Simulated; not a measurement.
Reaction 2 R1 → P1 + P2, each structure at its B3LYP-D3(BJ)/def2-TZVP stationary point, reached from a drawn start (curvature not checked).
R1: H2O (SMILES O), charge 0, multiplicity 1.
P1: H2O2 (SMILES OO), charge 0, multiplicity 1.
P2, H2 (SMILES [H][H]) (charge 0, multiplicity 1, Z-matrix in Å and degrees):
```
H
H 1 0.7440
```

P less R. No zero-point or thermal terms.

Cores are frozen in the correlated methods.

Codes used: unnamed code (Gaussian basis) for Hartree–Fock, density functionals and correlated methods. Each number belongs to the level named beside it.

Total energies in hartree:

```tsv
structure	PBE/def2-TZVPP	B3LYP/def2-TZVPP	CCSD(T)/cc-pVQZ
R1	-76.380147	-76.466662	-76.359711
P1	-151.467172	-151.621255	-151.408114
P2	-1.166122	-1.180004	-1.173794
```

Problem. Work out the reaction energy at each level in kcal/mol (1 hartree = 627.50947 kcal/mol), and say how far PBE/def2-TZVPP lies from CCSD(T)/cc-pVQZ.

Solution. 
- PBE/def2-TZVPP: (-151.467172) + (-1.166122) − 2 × (-76.380147) = 0.127000 hartree = 79.69 kcal/mol
- B3LYP/def2-TZVPP: (-151.621255) + (-1.180004) − 2 × (-76.466662) = 0.132065 hartree = 82.87 kcal/mol
- CCSD(T)/cc-pVQZ: (-151.408114) + (-1.173794) − 2 × (-76.359711) = 0.137514 hartree = 86.29 kcal/mol
PBE/def2-TZVPP less CCSD(T)/cc-pVQZ: -6.60 kcal/mol. CCSD(T)/cc-pVQZ is the level counted from, the highest shown, and no exact or measured value.

The program is a first-principles code.
